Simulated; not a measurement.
A series of barriers

Four-centre ligand exchange: in every member these bonds form or tighten: H–O, O–Si; these break or loosen: H–O, O–Si. Only the spectator groups change.

Gas-phase electronic energies, without zero-point energy, by CCSD(T) at an estimated basis limit (MP2 extrapolated from triple and quadruple zeta, plus CCSD(T) − MP2 in triple zeta); the program, def2-TZVPP and QZVPP, frozen cores, on PBE0-D4/def2-TZVP structures. Extrapolation: Hartree–Fock as exp(−7.88 √X), correlation as X^−2.97. All energies, in kcal/mol, count from the separated reactants, without counterpoise correction; the start and end structures are the complexes reached by relaxing down from the saddle, and deeper ones may exist. Brackets give SMILES, or, where every atom is bracketed, only which atoms are joined. Steps whose reference was doubtful or whose search ended elsewhere are left out.

| reactants | products | start structure | saddle | end structure |
| --- | --- | --- | --- | --- |
| Si₂H₃OF₃ ([F][Si]([F])([F])[O][SiH3]) + H₂O | SiHOF₃ ([OH][Si]([F])([F])[F]) + SiH₄O ([OH][SiH3]) | -5.73 | 24.37 | 2.10 |
| SiH₄O ([OH][SiH3]) + CH₄O ([CH3][OH]) | CH₆OSi ([CH3][O][SiH3]) + H₂O | -4.60 | ? | -6.38 |
| Si₄H₁₀O₃ ([SiH3][O][SiH]([O][SiH3])[O][SiH3]) + H₂O | Si₃H₈O₃ ([OH][SiH]([O][SiH3])[O][SiH3]) + SiH₄O ([OH][SiH3]) | -4.75 | 29.39 | -1.31 |
| Si₄H₁₀O ([OH][Si]([SiH3])([SiH3])[SiH3]) + CH₆OSi ([CH3][O][SiH3]) | Si₅H₁₂O ([SiH3][O][Si]([SiH3])([SiH3])[SiH3]) + CH₄O ([CH3][OH]) | -8.52 | 19.21 | -8.98 |

Task: What is the height of the saddle for SiH₄O ([OH][SiH3]) + CH₄O ([CH3][OH])? (An estimate is asked for; the value comes from the calculation.)

Result: By the calculation: 23.23 kcal/mol relative to the separated reactants, between the members at 19.21 and 24.37; above its start structure the barrier is 23.23 − (-4.60) ≈ 27.83 kcal/mol.

The T1 diagnostic stays at or below 0.014.

For scale, one of the runs: CCSD(T)/def2-TZVPP, 527 basis functions, launched by `dft run in.yaml --threads 4 --pin off --events-out ev --progress --plain --max-ram 41984MiB --backend cuda --devices 0, --max-vram 37GiB`. Hardware: 4 CPU threads of an AMD EPYC 7R13 and a share of one NVIDIA H100, shared host. Wall time 45 s; peak host memory 2.5 GiB.
